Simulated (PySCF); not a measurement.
Cost against size for one kind of job: PBE0-D3(BJ)/def2-SVP geometry optimisation, gas phase in PySCF; work: geometry optimisation from a GFN2-xTB start shaken at random. Hardware: Arm Neoverse V1, one thread, on a shared host. Other jobs ran on the host; a repeat could differ by tens of per cent or more. Peak memory is the resident size of the whole Python process, interpreter and libraries included.

```tsv
species (SMILES)	atoms	electrons	basis functions	SCF cycles	gradient evaluations	wall time	peak memory
F[SiH2]C(F)(F)Cl	8	66	102	49	8	?	?
FC(F)(F)[SiH2]Cl	8	66	102	41	6	?	?
C[P@@](=O)(P)c1cccs1	17	92	178	50	7	2.1 min	0.87 GiB
CCc1ccpc(C)c1	20	74	185	48	7	2.0 min	0.91 GiB
CP(C)c1ccccc1	20	74	185	81	12	3.6 min	0.86 GiB
```

Estimate the withheld figures.

`F[SiH2]C(F)(F)Cl`: 31 s, 0.42 GiB; `FC(F)(F)[SiH2]Cl`: 24 s, 0.42 GiB.

With all rows, how does the wall time grow with the number of basis functions N?

A straight line through log(time) against log(N) has slope 2.9 between N = 102 and 185, and the rows scatter about it by a factor of about 1.3 (standard error of the fit). This is a fit to these rows, whose iteration counts differ, not the method's formal scaling.

Which species took longest, and how many times the shortest run?

`CP(C)c1ccccc1`, at 3.6 min: about 9 times the shortest (24 s).
